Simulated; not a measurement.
Rn LXXII, configuration [Ne] 3s2 3p3.

All-electron calculation, scalar-relativistic Kohn-Sham, exchange-only LDA, spin-polarised, spherical densities, point nucleus; open shells are filled with parallel spins first (spin-orbit coupling, left out, can overturn this in heavy ions). Program: a radial shooting solver on a logarithmic mesh with Libxc functionals.

Energy parts (hartree):
total: -17241.0093
kinetic: 20557.9558
electron-nucleus: -39059.2300
Hartree: 1441.7839
exchange: -181.5191

Orbitals (lengths in bohr, moments of r in powers of bohr; <r^-3> diverges for s and p1/2; r(90%) holds 90 % of the orbital's charge):
orbital,occ.,eigenvalue (hartree),<r^2>,<r^-3>,<r>,r(90%)
1s up,1,-3854.798,0.0003149,-,0.01503,0.0277
1s down,1,-3854.237,0.0003148,-,0.01503,0.0277
2s up,1,-882.6997,0.004652,-,0.06264,0.0974
2s down,1,-882.2172,0.004648,-,0.06261,0.0973
2p up,3,-783.6124,0.004003,36680,0.05726,0.0933
2p down,3,-783.0212,0.004000,36680,0.05725,0.0933
3s up,1,-354.7401,0.02640,-,0.1521,0.221
3s down,1,-353.1611,0.02644,-,0.1522,0.222
3p up,3,-325.9924,0.02664,10400,0.1518,0.225
3p down,0,-324.4198,0.02669,10390,0.1519,0.225

The highest occupied level is 3p up at -8870.7 eV. For comparison, the ionisation energy in NIST's Atomic Spectra Database is 8710 eV (theoretical). In exact Kohn-Sham theory the highest level is minus the ionisation energy, but local and semilocal functionals leave it too shallow, through self-interaction and a potential that decays too fast; potentials with the right tail come closer. Summed over all electrons, <r^2> = 0.1667 bohr^2, which gives a Langevin (diamagnetic) susceptibility term of -0.132 x 10^-6 cm^3/mol.

Run time: the calculation behind this took 0.12 s of wall time on one thread (processor not recorded).
